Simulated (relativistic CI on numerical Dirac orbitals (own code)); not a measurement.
**Line list: Electric-dipole lines, Fm26+**

These numbers are calculated, not measured: Dirac-Coulomb-Breit CI, separate exchange-only KLI orbitals for each configuration, QED by a radiative potential, unscaled Slater integrals (own radial code, finite nucleus).

Configurations in the expansion (outside the closed core [Kr] 4d10 4f14): 5s²5p⁶5d⁶, 5s²5p⁶5d⁵5f, 5s²5p⁵5d⁷, 5s²5p⁴5d⁸, 5s²5p⁶5d⁵6s, 5s²5p⁶5d⁵5g, 5s5p⁶5d⁷, 5s²5p⁶5d⁵6p, 5s²5p⁶5d⁴5f6s, 5s²5p⁶5d⁴6s², 5p⁶5d⁸, 5s²5p⁶5d⁵6d, 5s²5p⁶5d⁵7s, 5s5p⁶5d⁶6s, 5s5p⁶5d⁵6s², 5p⁶5d⁷6s. Levels of other configurations are missing.

```
λ vac (Å)               Lower                   Upper   A (s⁻¹)  log gf  S velocity/length
   75.351   5s²5p⁶5d⁶ ⁵D4 [5]  5s²5p⁶5d⁵5f ³H°5 [178]  4.23e+10   -0.40               0.64
   75.768   5s²5p⁶5d⁶ ⁵D3 [4]  5s²5p⁶5d⁵5f ³F°4 [169]  1.41e+11    0.04               0.63
   76.068   5s²5p⁶5d⁶ ⁵D4 [5]  5s²5p⁶5d⁵5f ³F°4 [169]  5.58e+10   -0.36               0.59
   76.478   5s²5p⁶5d⁶ ³G5 [7]  5s²5p⁶5d⁵5f ³H°5 [178]  6.44e+10   -0.21               0.63
   76.494   5s²5p⁶5d⁶ ³G5 [7]  5s²5p⁶5d⁵5f ³I°6 [177]  7.78e+10   -0.05               0.58
   76.555   5s²5p⁶5d⁶ ⁵D3 [4]  5s²5p⁶5d⁵5f ³D°3 [156]  8.34e+10   -0.29               0.61
   76.643   5s²5p⁶5d⁶ ³H6 [8]  5s²5p⁶5d⁵5f ³H°5 [178]  4.22e+10   -0.39               0.57
   76.659   5s²5p⁶5d⁶ ³H6 [8]  5s²5p⁶5d⁵5f ³I°6 [177]  6.11e+10   -0.16               0.63
   76.861   5s²5p⁶5d⁶ ⁵D4 [5]  5s²5p⁶5d⁵5f ³D°3 [156]  6.94e+10   -0.37               0.62
   76.915   5s²5p⁶5d⁶ ⁵D4 [5]  5s²5p⁶5d⁵5f ⁵G°5 [154]  6.71e+10   -0.18               0.61
   76.929  5s²5p⁶5d⁶ ³D3 [10]  5s²5p⁶5d⁵5f ³H°4 [188]  8.08e+10   -0.19               0.61
   77.192   5s²5p⁶5d⁶ ⁵D4 [5]  5s²5p⁶5d⁵5f ³F°4 [149]  4.23e+10   -0.47               0.59
   77.370   5s²5p⁶5d⁶ ³F4 [1]   5s²5p⁶5d⁵5f ³G°5 [61]  1.13e+11    0.05               0.62
   77.459   5s²5p⁶5d⁶ ³H6 [8]  5s²5p⁶5d⁵5f ³L°7 [168]  1.30e+11    0.24               0.63
   77.847  5s²5p⁶5d⁶ ³D3 [10]  5s²5p⁶5d⁵5f ³F°3 [171]  8.14e+10   -0.29               0.66
   77.885   5s²5p⁶5d⁶ ³G5 [7]  5s²5p⁶5d⁵5f ³I°6 [158]  3.80e+10   -0.35               0.66
   78.004   5s²5p⁶5d⁶ ³P2 [2]     5s²5p⁵5d⁷ ⁵D°3 [65]  4.49e+10   -0.54               0.65
   78.056   5s²5p⁶5d⁶ ³H6 [8]  5s²5p⁶5d⁵5f ³I°6 [158]  6.18e+10   -0.13               0.56
   78.261   5s²5p⁶5d⁶ ³H6 [8]  5s²5p⁶5d⁵5f ⁵G°5 [154]  7.19e+10   -0.14               0.56
   78.374   5s²5p⁶5d⁶ ³P2 [2]     5s²5p⁵5d⁷ ³D°2 [59]  6.87e+10   -0.50               0.54
   78.375   5s²5p⁶5d⁶ ³G5 [7]  5s²5p⁶5d⁵5f ³F°4 [149]  6.31e+10   -0.28               0.59
   78.760   5s²5p⁶5d⁶ ³H6 [8]  5s²5p⁶5d⁵5f ³H°5 [145]  5.20e+10   -0.27               0.58
   79.153   5s²5p⁶5d⁶ ³F4 [1]   5s²5p⁶5d⁵5f ³F°4 [54]  7.58e+10   -0.19               0.63
   79.602   5s²5p⁶5d⁶ ³G5 [7]  5s²5p⁶5d⁵5f ³F°4 [130]  4.54e+10   -0.41               0.56
   80.929   5s²5p⁶5d⁶ ³F4 [1]     5s²5p⁵5d⁷ ³D°3 [50]  7.13e+10   -0.31               0.58
   81.825   5s²5p⁶5d⁶ ³F4 [1]     5s²5p⁵5d⁷ ³D°3 [47]  3.40e+10   -0.62               0.39
   81.894   5s²5p⁶5d⁶ ³F4 [1]   5s²5p⁶5d⁵5f ³H°4 [46]  2.77e+10   -0.60               0.81
   83.953   5s²5p⁶5d⁶ ³F4 [1]     5s²5p⁵5d⁷ ³D°3 [42]  4.55e+10   -0.47               0.55
   85.463   5s²5p⁶5d⁶ ³F4 [1]     5s²5p⁵5d⁷ ³F°4 [40]  2.29e+10   -0.65               0.91
   85.684   5s²5p⁶5d⁶ ³H6 [8]     5s²5p⁵5d⁷ ³H°6 [73]  2.62e+10   -0.43               0.59
```

Terms are leading LS components. Brackets give the number of a level in order of energy, since labels repeat. The list gives strong lines, with weight on those to low levels, among the lowest 200 of 2842 levels, so that lines to higher ones, which can be the strongest, are missing. Levels whose partners in the same complex of configurations lie outside the list can be far off, and so can their lines. Rates are taken at the computed energies, electric ones in the length gauge. A velocity-to-length ratio far from 1 marks an uncertain rate.

At this charge energies of transitions that change n are usually good to better than 1 %, and those within a shell (Δn = 0) to a few per cent. Terms inside the open d or f shell come out 10 to 20 % too wide with unscaled integrals.

LS names give the leading component of a level, which can be under half, so a name can repeat, a term be missing and a line seem to break the LS rules.

Timing: the run behind this took 4.2 s of wall time on one thread (processor not recorded).
